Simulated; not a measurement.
Species: neutral dubnium. Configuration: [Rn] 5f14 6d3 7s2 (the NIST ground configuration).

Method: scalar-relativistic Kohn-Sham, BLYP, spin-polarised, spherical densities, finite nucleus; open shells are filled with parallel spins first (spin-orbit coupling, left out, can overturn this in heavy ions); Fermi nuclear charge, rms radius 5.96 fm (estimated from 0.836 A^(1/3) + 0.57 fm); computed with a radial shooting solver on a logarithmic mesh with Libxc functionals.

Energy parts (Ry):
total: -78899.4879
kinetic: 99306.9590
electron-nucleus: -205699.5708
Hartree: 28702.6689
exchange-correlation: -1209.5450

Orbitals (lengths in bohr, moments of r in powers of bohr; <r^-3> diverges for s and p1/2; r(max) is where P^2 peaks; r(90%) holds 90 % of the orbital's charge):
orbital  occ.  eigenvalue (Ry)    r(max)  <r^-3>   <1/r>  r(90%)
1s down     1        -11880.33  0.006214       -   159.7  0.0208
1s up       1        -11880.33  0.006214       -   159.7  0.0208
2s up       1        -2344.712   0.03880       -   37.73  0.0730
2s down     1        -2344.709   0.03880       -   37.73  0.0730
2p up       3        -1837.845   0.03476   85380   28.72  0.0743
2p down     3        -1837.842   0.03476   85380   28.72  0.0743
3s up       1        -616.2446    0.1112       -   13.66   0.177
3s down     1        -616.2438    0.1112       -   13.66   0.177
3p up       3        -479.5177    0.1176   21850   11.20   0.192
3p down     3        -479.5168    0.1176   21850   11.20   0.192
3d up       5        -384.6578   0.09688    2103   10.19   0.181
3d down     5        -384.6558   0.09688    2103   10.19   0.181
4s up       1        -168.9224    0.2463       -   5.990   0.368
4s down     1        -168.9198    0.2463       -   5.990   0.368
4p up       3        -124.5356    0.2703    6149   5.039   0.408
4p down     3        -124.5332    0.2703    6149   5.039   0.408
4d up       5        -88.38612    0.2727   552.7   4.531   0.431
4d down     5        -88.38329    0.2727   552.7   4.531   0.431
4f up       7        -53.03325    0.2315   128.8   4.186   0.428
4f down     7        -53.03067    0.2315   128.8   4.187   0.428
5s up       1        -40.45290    0.4961       -   2.805   0.725
5s down     1        -40.44654    0.4961       -   2.805   0.725
5p up       3        -25.98375    0.5604    1659   2.346   0.836
5p down     3        -25.97844    0.5604    1658   2.346   0.836
5d up       5        -13.28103    0.6208   127.4   1.983   0.977
5d down     5        -13.27590    0.6208   127.5   1.983   0.976
6s up       1         -6.14061     1.022       -   1.205    1.58
6s down     1         -6.10606     1.021       -   1.210    1.57
6p up       3         -2.71401     1.252   262.2  0.9144    2.05
6p down     3         -2.64478     1.247   267.2  0.9209    2.04
5f up       7         -1.69559    0.7220   17.95   1.461    1.41
5f down     7         -1.67697    0.7216   18.09   1.467    1.40
7s up       1         -0.48591     2.616       -  0.4069    4.55
7s down     1         -0.40988     2.659       -  0.3923    4.78
6d up       3         -0.23576     1.842   7.292  0.5173    4.04
6d down     0         -0.14820     1.839   6.862  0.4981    4.45

The highest occupied level is 6d up at -3.208 eV. Spin moment in Bohr magnetons: 3.

Timing: the calculation behind this took 0.37 s (wall time) on one thread (processor not recorded).
